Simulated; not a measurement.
The numbers below are computed, except where a source is named.
The tungsten ion W3+, configuration [Kr] 4d10 4f14 5s1 5p6 5d3 6s1 (not the ground configuration). Level of theory: Dirac Kohn-Sham, PW91, spin-unpolarised, spherical densities, finite nucleus; open shells fill j = l - 1/2 first; Fermi nuclear charge, rms radius 5.3658 fm (a radial shooting solver on a logarithmic mesh with Libxc functionals).

Normalised radial functions P(r) = r R(r) (large component), r in bohr:

```
   r/bohr * 5p3/2 (the largest magnitude, 1.01, reaches the edge; | marks zero)
 0.003005                             *
 0.004703                             *
 0.007303                             |*
  0.01143                             | *
  0.01789                             |   *
    0.028                             |     *
  0.04348                             |      *
  0.06805                             |  *
   0.1065                       *     |
   0.1667                    *        |
   0.2589                             |   *
   0.4051                             |             *
   0.6341                        *    |
   0.9925  *                          |
    1.553        *                    |
    2.412                       *     |
    3.775                             *
    5.909                             *
```

5p3/2: eigenvalue -74.528 eV, 3 radial nodes at r = 0.0814, 0.235, 0.583 bohr, <r> = 1.24 bohr, 90 % of the charge inside 1.81 bohr.

Run time: the run behind this took 0.24 s of wall time on one thread of Arm Neoverse N1. The host was shared, so the time is rough.
